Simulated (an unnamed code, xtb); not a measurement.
One start, two levels: [HfCl3]+ (intended: SMILES [Cl][Hf+]([Cl])[Cl]), all coordinates scaled by 1.25.

```xyz
4

Hf    -0.5897     0.5829     0.3696
Cl     0.2113     1.1625    -2.2393
Cl     1.8407     0.3111     1.7075
Cl    -1.4623    -2.0563     0.1623
```
Charge +1, spin multiplicity 1.

With GFN2-xTB in xtb the first stationary point (minimum) lies 45.2 kcal/mol below the start; the intended bonds are there; point group C3v.

Task: What does PBE0/def2-TZVP with def2 ECPs, restricted as run in the unnamed code give from the same start?

Result: The same connectivity: the first stationary point (minimum) lies 119.9 kcal/mol below the start; the intended bonds are there; point group C3v.
Distances (Å): Hf1–Cl2 2.256, Hf1–Cl3 2.256, Hf1–Cl4 2.256; angles (°): Cl2–Hf1–Cl3 109.3, Cl2–Hf1–Cl4 109.3, Cl3–Hf1–Cl4 109.4. Spin–orbit coupling is left out, which matters for heavy atoms. Bonds are judged by distance (1.2 times the sum of covalent radii, 1.32 for bridging hydrogen, 1.5 where pieces are held stiffly; atoms across a flat four-ring of two O, N, S or halogen bridges, and doubly bridged s-block atoms, are not joined).
